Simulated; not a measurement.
Results of a calculation; reference values are marked as such.
Task: Ionisation ladder of uranium, from U82+ to U88+. Each ion is in the ground configuration listed by NIST, and IE = E(next ion) - E(this ion). Level of theory: scalar-relativistic Kohn-Sham, BLYP, spin-unpolarised, spherical densities, finite nucleus; Fermi nuclear charge, rms radius 5.8571 fm (a radial shooting solver on a logarithmic mesh with Libxc functionals).

| species | configuration | IE, Delta-SCF (eV) | <r> HOMO (bohr) |
|---|---|---|---|
| U82+ | [Ne] | 26308 | 0.0524 |
| U83+ | [He] 2s2 2p5 | ? | 0.0522 |
| U84+ | [He] 2s2 2p4 | 27214 | 0.0519 |
| U85+ | [He] 2s2 2p3 | ? | 0.0516 |
| U86+ | [He] 2s2 2p2 | 28124 | 0.0514 |
| U87+ | [He] 2s2 2p1 | 28578 | 0.0511 |
| U88+ | [He] 2s2 | ? | 0.0554 |

Estimate the withheld Delta-SCF values.

Result: U83+: 26760 eV (NIST 25680); U85+: 27669 eV (NIST 26590); U88+: 32509 eV (NIST 32400).

Beside tabulated values, note that spin-unpolarised runs miss the spin-polarisation part of the exchange energy of open shells, and scalar-relativistic runs lack spin-orbit coupling.

Run times: 8 timed runs behind this needed 0.05 to 8.2 s of wall time each (median 0.07 s), on one thread (processor not recorded).
